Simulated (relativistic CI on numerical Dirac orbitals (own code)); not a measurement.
**Sensitivity of the levels of Ac73+ to α and to the nuclear radius**

These numbers are calculated, not measured: Dirac-Coulomb-Breit CI, orbitals from a KLI potential per configuration, derivatives by finite differences, unscaled Slater integrals, QED left out (own radial code, finite nucleus).

CI space (outside the closed core [Ne]): 3s2.3p4, 3s2.3p3.3d, 3s.3p5, 3p6, 3s.3p4.3d, 3s.3p3.3d2. Double excitations out of closed p, d and f shells are left out; levels of such configurations are missing from the list, as are those of other unlisted configurations, and high levels can miss mixing partners.

With x = (α/α₀)² − 1 an excitation energy changes as ω = ω₀ + qx; K = 2q/ω₀ is the relative enhancement. Terms are leading LS components, so labels can repeat. The field-shift factor is F = δν/δ⟨r²⟩ for the transition from the lowest level.

Lowest level 3s2.3p4 3P_2.

| Level | ω₀ (cm⁻¹) | q (cm⁻¹) | F (GHz/fm²) |
| --- | --- | --- | --- |
| 3s2.3p4 1S_0 | 222653 | 14480 | 7.86 |
| 3s2.3p3.3d 3D°_2 | 2406049 | 216100 | 76.6 |
| 3s2.3p3.3d 3P°_0 | 2499265 | 234200 | 74.7 |
| 3s2.3p3.3d 3F°_3 | 2500607 | 215000 | 85.5 |
| 3s2.3p3.3d 3D°_1 | 2501024 | 229300 | 52.2 |
| 3s2.3p3.3d 3F°_4 | 3962860 | 1.776e+06 | 179 |
| 3s2.3p3.3d 3D°_2 | 4053110 | 1.814e+06 | 102 |
| 3s2.3p3.3d 3D°_3 | 4238945 | 1.808e+06 | 156 |
| 3s2.3p3.3d 3D°_1 | 4359591 | 1.826e+06 | 153 |
| 3s2.3p4 3P_1 | 6972074 | 9.565e+06 | -3630 |
| 3s2.3p4 1D_2 | 7066081 | 9.552e+06 | -3640 |
| 3s.3p5 3P°_2 | 9006347 | 1.02e+07 | -29700 |
| 3s2.3p3.3d 5D°_1 | 9159521 | 9.942e+06 | -14500 |

At this charge energies of transitions that change n are usually good to better than 1 %, and those within a shell (Δn = 0) to a few per cent.

(1) Which transition from the lowest level has the largest |K|?

Answers

(1) 3s2.3p4 3P_1 at 6972074 cm⁻¹, K = 2.74.
